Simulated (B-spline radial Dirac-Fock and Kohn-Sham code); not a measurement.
# X-ray scattering factor of Sg⁷⁰⁺

System: Sg⁷⁰⁺, configuration [Ar] 3d10 4s2 4p6 (predicted ground configuration).

These are calculated numbers from an atomic code on a B-spline grid; the model is configuration-average Dirac-Fock orbitals. f₀ is the Fourier transform of the spherical electron density, S the Waller-Hartree incoherent function, and s = sin θ/λ.

```
s (Å⁻¹)      f₀       S
      0  36.000   0.000
   0.05  35.984   0.016
    0.1  35.938   0.063
   0.15  35.861   0.141
    0.2  35.753   0.249
   0.25  35.615   0.386
    0.3  35.448   0.552
   0.35  35.252   0.743
    0.4  35.029   0.960
   0.45  34.779   1.200
    0.5  34.504   1.461
    0.6  33.881   2.039
    0.7  33.172   2.678
    0.8  32.388   3.362
    0.9  31.542   4.076
      1  30.645   4.809
    1.1  29.711   5.550
    1.2  28.752   6.291
    1.4  26.806   7.753
    1.6  24.886   9.166
    1.8  23.055  10.520
      2  21.353  11.804
    2.5  17.760  14.655
      3  15.015  16.961
    3.5  12.850  18.851
      4  11.047  20.506
      5   8.247  23.392
      6   6.463  25.770
```

f₀ starts at the number of electrons, 36, and has fallen to half at s ≈ 2.47 Å⁻¹. The sum of ⟨r²⟩ over the electrons is 0.8439 bohr².
